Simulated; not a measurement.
Computed with an electronic-structure code on PBE0-D4/def2-TZVP structures; ΔE is electronic, products minus reactants. CCSD(T)/CBS adds triple-zeta CCSD(T) − MP2 to the extrapolated MP2 energy (def2 sets, frozen cores). This one scheme is used for every species. Functionals use def2-TZVPP. B3LYP here is the variant with VWN-RPA as its local correlation; programs differ in this. Each species was taken in one conformer, which may not be the lowest.

Consider the formal exchange of groups at the Si–C bond: `C[SiH2]N` + `CCF` → `CC(F)[SiH2]N` + CH₄.

```
             level  ΔE (kJ/mol)  difference from CCSD(T)/CBS
         r2SCAN-D4         14.0                         -1.4
           PBE0-D4         15.8                          0.4
          B3LYP-D4         12.3                         -3.1
           ωB97X-V         14.5                         -0.9
            B2PLYP         17.3                          1.9
               PBE         15.8                          0.4
            r2SCAN         15.2                         -0.2
              PBE0         19.1                          3.7
             B3LYP         17.9                          2.5
    MP2/def2-TZVPP         17.1                          1.7
   CCSD/def2-TZVPP         18.0                          2.6
     HF/def2-QZVPP         25.5                         10.1
    MP2/def2-QZVPP         16.8                          1.4
SCS-MP2/def2-QZVPP         17.6                          2.2
     MP2/CBS(def2)         16.3                          0.9
    CCSD/CBS(def2)         17.2                          1.8
       CCSD(T)/CBS         15.4                            0
```

Largest T1 diagnostic among the species: 0.011.

In def2-TZVPP, CCSD(T) changes the Hartree–Fock value by −8.7 kJ/mol (the triples alone add −1.8 kJ/mol) and MP2 changes it by −7.9 kJ/mol. From PBE to PBE0 (25 % exact exchange), in def2-TZVPP and without D4, ΔE moves by +3.2 kJ/mol.

CCSD(T)/CBS has its own doubt, a few kJ/mol and more with outer-core shells, so smaller differences from it don't rank the levels.

Wall-clock times of runs on species here (5 to 13 atoms): PBE0-D4/def2-TZVPP single point (4 runs), 0.25 to 3.5 s each on 2 to 4 threads; r2SCAN-D4/def2-TZVPP single point (4 runs), 0.6 to 6 s each on 2 to 4 threads; CCSD(T)/def2-QZVPP single point, 4.8 s on 2 threads; PBE0-D4/def2-TZVP relaxation (4 runs), 0.85 to 52 s each on 2 to 4 threads; MP2/def2-QZVPP single point (3 runs), 10 to 31 s each on 2 to 4 threads; PBE0-D4/def2-TZVP vibrational analysis (3 runs), 1.7 to 96 s each on 2 threads. The processor was Arm Neoverse V1 (where recorded). Some hosts were shared with other jobs. The program was a development build.
